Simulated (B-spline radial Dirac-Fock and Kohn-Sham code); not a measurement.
## Electron momentum distribution of Cf⁸⁺: Compton profiles

System: californium as Cf⁸⁺, [Rn] 5f4.

Input file task.json (cfg lists n, l and occupation; rrms is the nuclear radius in fm):

```json
{"items": [{
  "Z": 98,
  "q": 8,
  "cfg": [[1, 0, 2], [2, 0, 2], [2, 1, 6], [3, 0, 2], [3, 1, 6], [3, 2, 10], [4, 0, 2], [4, 1, 6], [4, 2, 10], [4, 3, 14], [5, 0, 2], [5, 1, 6], [5, 2, 10], [5, 3, 4], [6, 0, 2], [6, 1, 6]],
  "A": 251,
  "rrms": 5.8435,
  "do": ["scatter"],
  "s": [0.0, 0.05, 0.1, 0.15, 0.2, 0.25, 0.3, 0.35, 0.4, 0.45, 0.5, 0.6, 0.7, 0.8, 0.9, 1.0, 1.1, 1.2, 1.4, 1.6, 1.8, 2.0, 2.5, 3.0, 3.5, 4.0, 5.0, 6.0],
  "pz": [0, 0.1, 0.2, 0.3, 0.4, 0.5, 0.6, 0.8, 1.0, 1.2, 1.4, 1.6, 1.8, 2.0, 2.5, 3.0, 4.0, 5.0, 7.0, 10.0, 15.0, 20.0, 30.0, 40.0, 60.0, 100.0],
  "hv_scatter": [1000, 5000, 8047.8, 17479.3, 20000, 30000, 100000, 1000000]
}]}
```

Command: `python xray_run.py task.json out`

Method: the impulse approximation on Dirac-Fock densities. Computed with a B-spline atomic structure program. pz is in atomic units of momentum; subshell profiles are per electron, for a selection of subshells; open shells are spread over both j values by their weights.

```tsv
pz	J total	J 3p3/2	J 3d3/2	J 6s1/2	J 6p3/2
0.8	7.452	0.0350	0.0224	0.228	0.275
1	7.070	0.0350	0.0224	0.164	0.236
1.2	6.650	0.0350	0.0224	0.114	0.189
1.4	6.234	0.0350	0.0224	0.0787	0.141
1.6	5.854	0.0350	0.0224	0.0584	0.0986
1.8	5.526	0.0350	0.0224	0.0490	0.0664
2	5.247	0.0350	0.0224	0.0460	0.0449
2.5	4.686	0.0349	0.0224	0.0448	0.0255
3	4.170	0.0348	0.0224	0.0363	0.0245
4	3.179	0.0344	0.0224	0.0131	0.0156
5	2.497	0.0337	0.0224	0.00620	0.00564
7	1.835	0.0310	0.0222	0.00474	0.00270
10	1.185	0.0239	0.0213	0.000946	0.00109
15	0.5933	0.0108	0.0174	0.000574	0.000292
20	0.3428	0.00372	0.0119	0.000138	0.000180
30	0.1405	0.00153	0.00396	6.64e-05	2.33e-05
40	0.06859	0.00133	0.00115	2.70e-05	1.96e-05
60	0.02285	0.000447	0.000114	2.58e-06	7.62e-06
100	0.005623	3.80e-05	3.30e-06	1.70e-06	< 1e-6
```

Q: What is the peak value J(0), and which subshell contributes most to it?

A: J(0) = 8.133. The 6p3/2 subshell gives the largest part, 16 %.

Mean momentum ⟨p⟩ by subshell (a.u.): 1s1/2 127, 2s1/2 44.8, 2p1/2 57.8, 2p3/2 44.5, 3s1/2 21.9, 3p1/2 26.1, 3p3/2 22.1, 3d3/2 26.5, 3d5/2 25.4, 4s1/2 11.8, 4p1/2 13.3, 4p3/2 11.7, 4d3/2 13.2, 4d5/2 12.7, 4f5/2 14.0, 4f7/2 13.8, 5s1/2 6.11, 5p1/2 6.60, 5p3/2 5.85, 5d3/2 6.05, 5d5/2 5.84, 5f5/2 5.32, 5f7/2 5.23, 6s1/2 2.96, 6p1/2 3.10, 6p3/2 2.75.
